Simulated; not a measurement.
Consider the redistribution: `C[Si](O)(O)O` + `CC[O][GeH]([F])[F]` → `CCO[Si](O)(O)O` + `[CH3][GeH]([F])[F]`.

Isolated molecules relaxed with PBE0-D4/def2-TZVP; ΔE leaves out vibrations. CBS: MP2 limit from def2 TZ/QZ plus the TZ coupled-cluster correction, frozen cores. For Ge outer-core shells are correlated without core-valence functions, which leaves a few kJ/mol of doubt a bond. Scalar relativity is left out up to krypton. One conformer a species, not always the lowest.

| species | CCSD(T)/CBS(def2) energy (Eh) |
| --- | --- |
| `C[Si](O)(O)O` | -556.45185 |
| `CC[O][GeH]([F])[F]` | -2430.68207 |
| `CCO[Si](O)(O)O` | -670.91811 |
| `[CH3][GeH]([F])[F]` | -2316.24489 |

**Question.** Work out ΔE.

**Answer.** ΔE = (-670.91811) + (-2316.24489) − (-556.45185) − (-2430.68207) = -0.02908 Eh = -76.3 kJ/mol.

Largest T1 diagnostic among the species: 0.012.

In def2-TZVPP, CCSD(T) changes the Hartree–Fock value by +4.9 kJ/mol (the triples alone add +1.7 kJ/mol) and MP2 changes it by +5.7 kJ/mol. From PBE to PBE0 (25 % exact exchange), in def2-TZVPP and without D4, ΔE moves by −5.0 kJ/mol.

Wall times of runs on species here: PBE0-D4/def2-TZVP vibrational analysis (3 runs), 68 s to 2.6 min each. They ran on 2 to 4 threads (processor not recorded), plus one NVIDIA H100 GPU for one of the runs. Some shared GPUs; development build.
